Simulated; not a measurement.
Reactions of F3GeH3Si, SMILES `[F][Ge]([F])([F])[SiH3]`.

Isolated molecules relaxed with PBE0-D4/def2-TZVP; ΔE leaves out vibrations. CCSD(T)/CBS adds triple-zeta CCSD(T) − MP2 to the extrapolated MP2 energy (def2 sets, frozen cores). This one scheme is used for every species. Functionals use def2-TZVPP. For Br, Ga, Ge, Mg outer-core shells are correlated without core-valence functions, which leaves a few kJ/mol of doubt a bond. Scalar relativity is left out up to krypton. One conformer a species, not always the lowest.

```tsv
reaction	ωB97X-V (kcal/mol)	r2SCAN-D4 (kcal/mol)
`[F][Ge]([F])([F])[SiH3]` + `NCN[SiH3]` → `NC([SiH3])N[SiH3]` + `[F][GeH]([F])[F]`	13.1	13.3
`[F][Ge]([F])([F])[SiH3]` + `NC(O)O` → `OC(O)N[SiH3]` + `[F][GeH]([F])[F]`	-2.8	-1.8
`[F][Ge]([F])([F])[SiH3]` + `[OH][Ga]([Br])[Br]` → `[SiH3][O][Ga]([Br])[Br]` + `[F][GeH]([F])[F]`	-16.8	-15.5
`[F][Ge]([F])([F])[SiH3]` + `N=C(O)F` → `O/C(F)=N/[SiH3]` + `[F][GeH]([F])[F]`	-5.5	-5.1
`[F][Ge]([F])([F])[SiH3]` + `N[SiH2][SiH2]F` → `N[SiH2][SiH2][SiH3]` + `[F][Ge]([F])([F])[F]`	21.5	20.4
`[F][Ge]([F])([F])[SiH3]` + `O=C=NBCl` → `O=C=[N][Ge]([F])([F])[F]` + `[SiH3]BCl`	28.2	30.4
`[F][Ge]([F])([F])[SiH3]` + `BC(F)[SiH2]F` → `BC([SiH3])[SiH2]F` + `[F][Ge]([F])([F])[F]`	-35.1	-35.5
`[F][Ge]([F])([F])[SiH3]` + `CC(C)C` → `C[C](C)(C)[Ge]([F])([F])[F]` + SiH₄	4.3	5.0
`[F][Ge]([F])([F])[SiH3]` + CH₃OH → `[OH][Ge]([F])([F])[F]` + `C[SiH3]`	-24.1	-25.0
`[F][Ge]([F])([F])[SiH3]` + `[OH][Mg][SH]` → `[SiH3][O][Mg][SH]` + `[F][GeH]([F])[F]`	-22.0	-21.5
```

Question: Give the CCSD(T)/CBS values in the same order. (Estimate.)

Answer: The calculation gave: 12.9, -2.9, -17.4, -5.5, 22.4, 28.0, -38.0, 2.8, -25.3, -23.2 kcal/mol.

Largest T1 diagnostic: 0.016, for `O=C=NBCl`.

Wall times of runs on species here (5 to 17 atoms): PBE0-D4/def2-TZVPP single point (26 runs), 0.45 to 12 s each on 2 to 4 threads, plus one NVIDIA H100 GPU for 2 of the runs; CCSD(T)/def2-TZVPP single point (26 runs), 1 s to 4.4 min each on 2 to 4 threads, plus one NVIDIA H100 GPU for 5 of the runs. They ran on various AMD EPYC, Arm Neoverse and Intel Xeon processors (where recorded). Some hosts and some GPUs were shared, so the times are rough. The program was a development build.
